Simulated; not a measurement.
The potassium ion K2+, 17 electrons, occupied as [Ne] 3s2 3p4 4f1 (not the ground configuration).

Calculated with a radial shooting solver on a logarithmic mesh with Libxc functionals: Dirac Kohn-Sham, PBE, spin-unpolarised, spherical densities, finite nucleus; open shells fill j = l - 1/2 first; Fermi nuclear charge, rms radius 3.4349 fm.

Energy parts (hartree):
total: -599.33041
kinetic: 603.58426
electron-nucleus: -1406.65022
Hartree: 235.98625
exchange-correlation: -32.25070

Orbitals (lengths in bohr, moments of r in powers of bohr; <r^-3> diverges for s and p1/2; r(max) is where P^2 peaks; r(90%) holds 90 % of the orbital's charge):
orbital  occ.  eigenvalue (hartree)  r(90%)   <r^-3>   r(max)
1s1/2       2             -130.8428   0.145        -  0.05301
2s1/2       2             -14.35020   0.603        -   0.3179
2p1/2       2             -11.73472   0.576        -   0.2611
2p3/2       4             -11.62802   0.579    153.4   0.2630
3s1/2       2              -2.46386    1.79        -    1.052
3p1/2       2              -1.82499    1.96        -    1.102
3p3/2       2              -1.81295    1.97    17.42    1.107
3d3/2       0              -0.88799    2.56    1.248    1.202
3d5/2       0              -0.88711    2.56    1.240    1.203
4s1/2       0              -0.67620    4.54        -    2.813
4f5/2       1              -0.22966    8.34  0.01318    5.226
4f7/2       0              -0.22966    8.34  0.01317    5.227

The highest occupied level is 4f5/2 at -6.249 eV. The configuration is held as typed, so some empty levels lie below it. The electron density at the nucleus is 5198 e/bohr^3. Summed over all electrons, <r^2> = 49.23 bohr^2, which gives a Langevin (diamagnetic) susceptibility term of -39 x 10^-6 cm^3/mol.

Time and hardware: the run behind this took 0.11 s of wall time on one thread of Arm Neoverse N1. The host was shared with other jobs, which can slow a run.
